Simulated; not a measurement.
Reactions of CH$_{7}$GeNO, SMILES `[CH3][GeH]([NH2])[OH]`.

Program: an electronic-structure code. Geometries: PBE0-D4/def2-TZVP. ΔE: electronic, gas phase. CCSD(T)/CBS is the MP2 limit (def2-TZVPP, def2-QZVPP) plus CCSD(T) − MP2 in def2-TZVPP, frozen cores. This one scheme is used for every species. Triplets are unrestricted, without spin–orbit coupling. For Ge outer-core shells are correlated without core-valence functions, which leaves a few kJ/mol of doubt a bond. Scalar relativity is left out up to krypton. One conformer a species, not always the lowest.

Q: Order these by ΔE at CCSD(T)/CBS, lowest first. (An estimate is asked.)
A. `[CH3][GeH]([NH2])[OH]` + H–F → `[CH3][GeH]([OH])[F]` + NH₃
B. `[CH3][GeH]([NH2])[OH]` + `F[Si]1(Cl)C[SiH2]1` → `[CH3][Ge]([NH2])([OH])[F]` + `Cl[SiH]1C[SiH2]1`
C. `[CH3][GeH]([NH2])[OH]` → CH₄ + `[NH2][Ge][OH]`
D. `[CH3][GeH]([NH2])[OH]` → `N[CH2][GeH2][OH]`
E. `[CH3][GeH]([NH2])[OH]` → `[CH2]` (triplet) + `[NH2][GeH2][OH]`
F. `[CH3][GeH]([NH2])[OH]` + `CF` → `[NH2][GeH]([OH])[CH2]F` + CH₄
G. `[CH3][GeH]([NH2])[OH]` + `[F][GeH2][C]1=CC1` → `[NH2][GeH]([OH])[F]` + `[CH3][GeH2][C]1=CC1`
H. `[CH3][GeH]([NH2])[OH]` → CH₃NH₂ + `[OH][GeH]`

A: A (-0.65 eV), G (-0.18 eV), F (+0.17 eV), C (+0.29 eV), B (+0.39 eV), D (+1.21 eV), H (+2.09 eV), E (+5.01 eV).

Largest T1 diagnostic: 0.016, for `[OH][GeH]`.

Wall-clock times of runs on species here (2 to 13 atoms): PBE0-D4/def2-TZVPP single point (19 runs), 0.15 to 4.8 s each on 2 to 4 threads, plus one NVIDIA H100 GPU for one of the runs; PBE0-D4/def2-TZVP vibrational analysis (17 runs), 1.2 s to 3.6 min each on 2 to 4 threads. They ran on various AMD EPYC, Arm Neoverse and Intel Xeon processors (where recorded). Some hosts and some GPUs were shared, and the program was a development build.
